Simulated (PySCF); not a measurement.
Species: [InMe4]-, C4H12In (charge -1).
Z-matrix (Å and degrees, PBE0-D3(BJ)/def2-SVP geometry), rows numbered from 1:
```
In
C   1  2.2419
H   2  1.1049  1  111.28
H   2  1.1047  1  111.52  3  -119.75
H   2  1.1045  1  111.87  3   120.01
C   1  2.2414  2  109.55  3   174.40
H   6  1.1045  1  111.43  2   174.07
H   6  1.1047  1  111.83  2    53.98
H   6  1.1047  1  111.39  2   -66.04
C   1  2.2424  2  109.27  3    54.66
H  10  1.1045  1  111.65  2   172.59
H  10  1.1045  1  111.39  2    52.48
H  10  1.1046  1  111.49  2   -67.46
C   1  2.2419  2  109.57  3   -65.32
H  14  1.1042  1  111.33  2    53.18
H  14  1.1045  1  111.76  2   -66.78
H  14  1.1047  1  111.56  2   172.97
```

The closed-shell ground state was solved at several levels (PySCF, density fitting, gas phase). Atoms past krypton carry effective core potentials; spin–orbit coupling is left out. The geometry's basis has no diffuse functions, a weakness for an anion. No diffuse functions stand in pcSseg-1 (def2-TZVP on In), which bears on an anion's orbital energies.

```csv
level,basis functions,HOMO (eV),LUMO (eV),gap (eV)
B3LYP/def2-SVPD,208,-1.80,3.19,4.99
KT2/pcSseg-1 (def2-TZVP on In),178,-0.75,4.12,4.87
```

**Question.** What might PBE0/pcSseg-1 (def2-TZVP on In) (178 basis functions) give for the same quantities?

**Answer.** HOMO -1.84 eV, LUMO 4.70 eV, gap 6.54 eV.

**Question.** Over all these levels, which gives the widest orbital gap and which the narrowest?

**Answer.** PBE0/pcSseg-1 (def2-TZVP on In) (global hybrid, 25 % exact exchange) has the widest, 6.54 eV, and KT2/pcSseg-1 (def2-TZVP on In) (GGA) the narrowest, 4.87 eV. The two share the basis. From the narrowest to the widest the HOMO moves by -1.09 eV and the LUMO by +0.58 eV.

Wall time of the runs with 17 atoms in the input: PBE0/pcSseg-1 In:def2-TZVP NMR shielding, 1.9 min; KT2/pcSseg-1 In:def2-TZVP NMR shielding, 2.1 min; TDDFT B3LYP/def2-SVPD, 2.5 min. They ran on one thread of Intel Xeon at 2.5 GHz. The times give a sense of scale, and aren't a controlled comparison. The hosts were shared with other jobs.
